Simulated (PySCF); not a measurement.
Geometries of 4 isomers of C3H3IO, from PySCF, PBE0-D3(BJ)/def2-SVP geometry optimisation, gas phase, def2 core potentials past Kr. One conformer each, no zero-point energy, no frequencies.

Question: Which is lowest in electronic energy at this level?
A.
```xyz
8
angstrom
O     -2.087   -0.289   -1.145
C     -1.181    0.187   -0.509
C      0.064   -0.545   -0.219
C      1.105   -0.099    0.493
I      1.279    1.772    1.407
H     -1.234    1.227   -0.101
H      0.118   -1.557   -0.637
H      1.991   -0.715    0.660
```
B.
```xyz
8
angstrom
O      2.595    0.515    0.560
C      1.598    0.083    0.158
C      0.464   -0.433   -0.288
C     -0.860   -0.040    0.225
I     -1.923    1.424   -1.045
H      0.559   -1.127   -1.128
H     -0.822    0.443    1.208
H     -1.556   -0.885    0.257
```
C.
```xyz
8
angstrom
C     -0.956   -0.224    0.266
C      0.377    0.321   -0.139
I      0.625    2.394   -0.407
C      1.467   -0.384   -0.359
O      2.433   -1.002   -0.554
H     -1.280    0.196    1.231
H     -0.904   -1.318    0.372
H     -1.726    0.008   -0.487
```
D.
```xyz
8
angstrom
C     -1.043   -0.152    0.043
C      0.093    0.545    0.149
C      1.350   -0.037   -0.363
O      1.495   -1.080   -0.900
I      3.072    1.293   -0.026
H     -1.048   -1.144   -0.417
H     -1.989    0.251    0.413
H      0.141    1.537    0.603
```

Answer: D. That is `C=CC(=O)I`, 5.4 kcal/mol below the next.

```
   SMILES           atoms numbered as above      E (Eh)  relative (kcal/mol)  relative (kJ/mol)  dipole (D)
C=CC(=O)I  [CH2:1]=[CH:2][C:3](=[O:4])[I:5]  -488.67935                  0.0                0.0        3.21
  O=C=CCI    [O:1]=[C:2]=[CH:3][CH2:4][I:5]  -488.67081                  5.4               22.4        1.90
CC(I)=C=O   [CH3:1][C:2]([I:3])=[C:4]=[O:5]  -488.66617                  8.3               34.6        1.65
O=C/C=C\I  [O:1]=[CH:2]/[CH:3]=[CH:4]\[I:5]  -488.66252                 10.6               44.2        2.64
```

Cost: 4 timed runs behind this (PBE0-D3(BJ)/def2-SVP geometry optimisation; inputs of 8 atoms) took 21 s to 1.9 min of wall time each, on one thread of various Arm Neoverse and Intel Xeon processors. The hosts were shared with other jobs, which can slow a run.
